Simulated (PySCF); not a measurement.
# Checking a proposed structure

A compound C7H10 gives the data below (simulated from a calculation) and was assigned the structure `C#C[C@@H](C)C(=C)C`.

$^{13}$C{$^{1}$H} NMR (computed): δ 144.4 (CH, 2C), 52.7 (CH2), 45.0 (CH, 2C), 27.2 (CH2, 2C).

$^{1}$H NMR (300 MHz, computed): δ 6.38 (m, 2H), 2.75 (m, 2H), 1.75 (m, 2H), 1.42 (m, 1H), 1.06 (m, 2H), 1.02 (m, 1H).

PySCF 2.14.0 with density-fitted response routines calculation with GIAO PBE0/pcSseg-1 shieldings and GFN2-xTB geometry; one averaged value for each set of equivalent atoms, one conformer, no solvent, relativity neglected.

δ = σ(ref) − σ, references computed at the same level: $^{1}$H (σ = 31.72 ppm), $^{13}$C (σ = 186.93 ppm) vs TMS.

**Question.** Compare with the shifts computed for the proposed structure, pairing carbons in order of shift.

**Answer.** Atoms are numbered as in `[CH:1]#[C:2][C@@H:3]([CH3:4])[C:5](=[CH2:6])[CH3:7]`. Each H is labelled by its parent atom.

```csv
atom,computed for proposal,given list,difference
C5,157.3,144.4,+12.9
C6,119.4,144.4,-25.0
C2,93.0,52.7,+40.3
C1,76.3,45.0,+31.3
C3,34.5,45.0,-10.5
C4,26.6,27.2,-0.6
C7,26.0,27.2,-1.2
```

The rms difference is 22.4 ppm and the largest +40.3 ppm at C2 (alkyne carbon). The proposal also would give 7 carbon signals, not 4. The carbon types in order of shift don't match either: C, CH2, C, CH, CH, CH3, CH3 for the proposal against CH, CH, CH2, CH, CH, CH2, CH2 in the data. The proposal doesn't fit.

**Question.** Which isomer fits?

**Answer.** SMILES C1=C[C@H]2CC[C@@H]1C2.

1. Carbon types of the structure: 4 × CH, 3 × CH2, which accounts for all hydrogens.
2. δC 144.4: alkene CH; as expected for a trigonal carbon in a double bond.
3. δC 52.7, 27.2: sp3 CH2 in a ring; a saturated carbon with 2 carbon neighbours and no heteroatom attached.
4. δC 45.0: allylic sp3 CH; saturated and bonded to C and H only.
5. δH 6.38: hydrogen on an alkene CH; a vinylic proton, deshielded by the sp2 carbon and the C=C anisotropy.

Other isomers checked: C=C=C(C)C1CC1 (rms 35.7 ppm); CC1=CC=C(C)C1 (rms 46.6 ppm).

The data come from this structure; uniqueness wasn't tested.

Shifts are as computed. Against solution values, carbons near 30 ppm lie about +3 ppm off and those near 130 ppm about +5 ppm. Of 1211 compounds with measured shifts, 218 miss one by over three times the rms of a fit or turn the order of signals round; such compounds aren't used in these exercises. Multiplicities follow the n + 1 count of equivalent neighbours, as no J values were calculated; m marks all less simple cases, F and P coupling included.

Timing: 4 timed runs behind this (PBE0/pcSseg-1 NMR shielding; inputs of 17 atoms) took 20 to 70 s of wall time each, on one thread of Arm Neoverse V1 or Intel Xeon Platinum 8175M (where recorded). Some hosts were shared with other jobs.
